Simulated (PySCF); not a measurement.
C₄H₉, charge +1, singlet, geometry from GFN2-xTB; PySCF with PBE/6-31G*, IEF-PCM(dimethylsulfoxide).

Input for PySCF:
```python
from pyscf import gto, scf, dft, solvent

mol = gto.Mole()
mol.atom = '''
    C    -0.393034    1.375284    0.225055
    C    -0.000000    0.000000    0.000000
    C     1.359760   -0.417833    0.270185
    C    -0.966725   -0.957450   -0.495240
    H     0.257210    2.045904   -0.347836
    H    -0.182466    1.656657    1.262959
    H    -1.433914    1.582096   -0.009082
    H     1.797401   -0.863043   -0.630377
    H     1.357726   -1.252290    0.980418
    H     2.002436    0.377666    0.637838
    H    -1.395098   -0.598990   -1.437979
    H    -0.568522   -1.959762   -0.628756
    H    -1.834773   -0.988237    0.172816
'''
mol.basis = '6-31g*'
mol.charge = 1
mol.spin = 0
mol.verbose = 3
mol.build()

mf = dft.RKS(mol)
mf.xc = 'pbe'
mf = mf.PCM()
mf.with_solvent.method = 'IEF-PCM'
mf.with_solvent.eps = 46.826
mf.kernel()
mf.analyze()
```

What the program printed (banner, timings and long lists left out):

```
WARN: PCM is an experimental feature. It is still in testing.
Features and APIs may be changed in the future.

converged SCF energy = -157.406154372189
**** MO energy ****
MO #1   energy= -10.0329259782057  occ= 2
MO #2   energy= -9.92059058674914  occ= 2
MO #3   energy= -9.92057994250202  occ= 2
MO #4   energy= -9.92054701979449  occ= 2
MO #5   energy= -0.811743837122918 occ= 2
MO #6   energy= -0.682434186454264 occ= 2
MO #7   energy= -0.682423260709716 occ= 2
MO #8   energy= -0.527728317518327 occ= 2
MO #9   energy= -0.451483671521573 occ= 2
MO #10  energy= -0.451480209289678 occ= 2
MO #11  energy= -0.448845810300863 occ= 2
MO #12  energy= -0.381194182670837 occ= 2
MO #13  energy= -0.381178521561818 occ= 2
MO #14  energy= -0.364579225280198 occ= 2
MO #15  energy= -0.35970404755052  occ= 2
MO #16  energy= -0.359698871407259 occ= 2
MO #17  energy= -0.168926843766988 occ= 0
MO #18  energy= 0.0547080768053174 occ= 0
MO #19  energy= 0.103162595530606  occ= 0
MO #20  energy= 0.103175779121853  occ= 0
MO #21  energy= 0.106782194583259  occ= 0
MO #22  energy= 0.106800598124506  occ= 0
MO #23  energy= 0.121705261552885  occ= 0
MO #24  energy= 0.121711727029653  occ= 0
 ** Mulliken atomic charges  **
charge of    0C =     -0.33394
charge of    1C =      0.36927
charge of    2C =     -0.33393
charge of    3C =     -0.33394
charge of    4H =      0.19592
charge of    5H =      0.19590
charge of    6H =      0.15236
charge of    7H =      0.19592
charge of    8H =      0.19589
charge of    9H =      0.15235
charge of   10H =      0.19591
charge of   11H =      0.15235
charge of   12H =      0.19595

WARN: System has nonzero charge 1; the dipole moment is origin-dependent.
Location of origin: [0. 0. 0.]

Dipole moment(X, Y, Z, Debye): -0.00029, -0.00019, -0.00024
```
